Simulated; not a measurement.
The numbers below are computed, except where a source is named.
Species: At IV. Configuration: [Hg] 6p2.

Level of theory: scalar-relativistic Kohn-Sham, r2SCAN, spin-polarised, spherical densities, finite nucleus; open shells are filled with parallel spins first (spin-orbit coupling, left out, can overturn this in heavy ions); meta-GGA in the generalised Kohn-Sham scheme; Fermi nuclear charge, rms radius 5.5391 fm (a radial shooting solver on a logarithmic mesh with Libxc functionals).

Energy parts (Ry):
| part | energy |
|---|---|
| total | -45721.2054 |
| kinetic | 52201.4468 |
| electron-nucleus | -114352.8170 |
| Hartree | 17251.7109 |
| exchange-correlation | -821.5461 |

Orbitals (lengths in bohr, moments of r in powers of bohr; r(max) is where P^2 peaks):
orbital  occ.  eigenvalue (Ry)   <1/r>       <r^4>    r(max)      <r>
1s up       1        -7056.069   107.2   2.957e-07  0.009300  0.01529
1s down     1        -7056.063   107.2   2.957e-07  0.009300  0.01529
2s up       1        -1283.435   25.23  0.00004199   0.05431  0.06430
2s down     1        -1283.434   25.23  0.00004199   0.05431  0.06430
2p up       3        -1092.029   21.86  0.00003574   0.04555  0.05883
2p down     3        -1092.026   21.86  0.00003574   0.04555  0.05883
3s up       1        -315.7809   9.353    0.001493    0.1531   0.1658
3s down     1        -315.7791   9.353    0.001493    0.1532   0.1658
3p up       3        -261.2553   8.382    0.001697    0.1540   0.1684
3p down     3        -261.2528   8.381    0.001697    0.1540   0.1684
3d up       5        -207.9875   7.832    0.001307    0.1258   0.1529
3d down     5        -207.9849   7.832    0.001307    0.1258   0.1529
4s up       1        -76.64641   4.038     0.03176    0.3434   0.3632
4s down     1        -76.64137   4.038     0.03176    0.3434   0.3632
4p up       3        -58.71652   3.615     0.04291    0.3633   0.3880
4p down     3        -58.71144   3.615     0.04290    0.3633   0.3880
4d up       5        -38.62534   3.256     0.05648    0.3683   0.4062
4d down     5        -38.61949   3.256     0.05645    0.3683   0.4062
4f up       7        -16.68657   2.882     0.08105    0.3284   0.4178
4f down     7        -16.67986   2.882     0.08099    0.3284   0.4177
5s up       1        -16.17937   1.734      0.6968    0.7370   0.7907
5s down     1        -16.16377   1.733      0.6981    0.7372   0.7912
5p up       3        -11.01239   1.496       1.191    0.8194   0.8955
5p down     3        -11.00220   1.495       1.186    0.8199   0.8956
5d up       5         -5.19829   1.175       3.285    0.9626    1.117
5d down     5         -5.17590   1.181       3.120    0.9622    1.108
6s up       1         -3.58209  0.6907       21.73     1.692    1.868
6s down     1         -3.40943  0.7092       20.22     1.667    1.832
6p up       2         -2.45975  0.5653       45.34     2.026    2.243
6p down     0         -2.24320  0.5746       43.97     2.005    2.220

The highest occupied level is 6p up at -33.467 eV. The electron density at the nucleus is 3.806e+06 e/bohr^3 (large components only).

The run behind this needed 0.2 s (wall time) on one thread (processor not recorded).
